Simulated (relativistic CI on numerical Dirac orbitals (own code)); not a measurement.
# Fl XXIX: q coefficients and field-shift factors

Calculated at this level of theory: Dirac-Coulomb-Breit CI, separate exchange-only KLI orbitals for each configuration, derivatives by finite differences, unscaled Slater integrals, QED left out (own radial code, finite nucleus).

Configuration list (outside the closed core [Xe] 4f14 5d10 6s2): 5f6, 5f5 7s, 5f4 7s2. The list is cut by size and lacks configurations that can hold low levels.

With x = (α/α₀)² − 1 an excitation energy changes as ω = ω₀ + qx; K = 2q/ω₀ is the relative enhancement. Terms are leading LS components, so labels can repeat. The field-shift factor is F = δν/δ⟨r²⟩ for the transition from the lowest level.

Lowest level 5f6 3P_0.

| Level | ω₀ (cm⁻¹) | q (cm⁻¹) | K | F (GHz/fm²) |
| --- | --- | --- | --- | --- |
| 5f6 5D_1 | 52232.1 | 58830 | 2.25 | 59.8 |
| 5f6 7F_2 | 79857.2 | 72820 | 1.82 | 76.8 |
| 5f6 3H_6 | 87242.8 | 56300 | 1.29 | 64.2 |
| 5f6 7F_3 | 92982.8 | 71510 | 1.54 | 78 |
| 5f6 7F_4 | 102102.7 | 72120 | 1.41 | 80.2 |
| 5f6 5G_5 | 104841.8 | 69350 | 1.32 | 78.4 |
| 5f6 7F_0 | 117252.3 | 114900 | 1.96 | 119 |
| 5f6 7F_2 | 127926.6 | 99250 | 1.55 | 108 |
| 5f6 5G_6 | 135985.1 | 116100 | 1.71 | 124 |
| 5f6 7F_3 | 137855.3 | 110800 | 1.61 | 120 |
| 5f6 7F_1 | 142982.8 | 122300 | 1.71 | 130 |
| 5f6 7F_4 | 146541.7 | 114400 | 1.56 | 124 |
| 5f6 7F_5 | 149724.0 | 115800 | 1.55 | 126 |

At this charge energies of transitions that change n are usually good to better than 1 %, and those within a shell (Δn = 0) to a few per cent. Terms inside the open d or f shell come out 10 to 20 % too wide with unscaled integrals.
